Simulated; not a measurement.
Reactions of C2H9NSi2 (`N=CC[SiH2][SiH3]`).

Gas-phase electronic energies from the program, PBE0-D4/def2-TZVP geometries. CCSD(T)/CBS is the MP2 limit (def2-TZVPP, def2-QZVPP) plus CCSD(T) − MP2 in def2-TZVPP, frozen cores. This one scheme is used for every species, atoms too. Functionals use def2-TZVPP. No spin–orbit coupling; open shells (•) take unrestricted orbitals. Spin–orbit coupling would lower the free atoms: a little for C, Si. Each species was taken in one conformer, which may not be the lowest.

| reaction | ωB97M-V (eV) |
| --- | --- |
| `N=CC[SiH2][SiH3]` → 2 C• + 9 H• + N• + 2 Si• | 50.40 |
| `N=CC[SiH2][SiH3]` + `OBF` → `FBO[SiH2][SiH3]` + `CC=N` | -0.87 |
| `N=CC[SiH2][SiH3]` → `CC1[SiH2]N1[SiH3]` | -0.44 |
| `N=CC[SiH2][SiH3]` + H₂O → `OC[SiH2][SiH3]` + `C=N` | 0.96 |
| `N=CC[SiH2][SiH3]` + `[F][AlH][F]` → `[F][Al]([F])[SiH3]` + `N=CC[SiH3]` | -0.07 |
| `N=CC[SiH2][SiH3]` + `C=CCO` → `C=CCO[SiH3]` + `N=CC[SiH3]` | -0.87 |
| `N=CC[SiH2][SiH3]` + ethanol → `CCO[SiH3]` + `N=CC[SiH3]` | -0.93 |
| `N=CC[SiH2][SiH3]` + `[NH2][AlH2]` → `[AlH2][NH][SiH2][SiH3]` + `CC=N` | -0.53 |
| `N=CC[SiH2][SiH3]` + `OC(F)CF` → `OC(F)([SiH3])CF` + `N=CC[SiH3]` | 0.27 |
| `N=CC[SiH2][SiH3]` + H₂ → `CC=N` + disilane | -0.27 |

Task: Give the CCSD(T)/CBS values in the same order. (Best estimate.)

Result: Computed: 50.27, -0.87, -0.39, 1.03, -0.08, -0.84, -0.90, -0.54, 0.32, -0.25 eV.

Largest T1 diagnostic: 0.014, for `[F][Al]([F])[SiH3]`.

Wall-clock times of runs on species here (2 to 14 atoms): PBE0-D4/def2-TZVPP single point (21 runs), 0.05 to 4.3 s each; wB97M-V/def2-TZVPP single point (21 runs), 0.15 to 16 s each; MP2/def2-QZVPP single point (15 runs), 6.5 to 38 s each; CCSD(T)/def2-TZVPP single point (21 runs), 0.1 s to 14 min each. They ran on 2 to 4 threads of Arm Neoverse V1 or Arm Neoverse V2 (where recorded). Some hosts were shared, and the program was a development build.
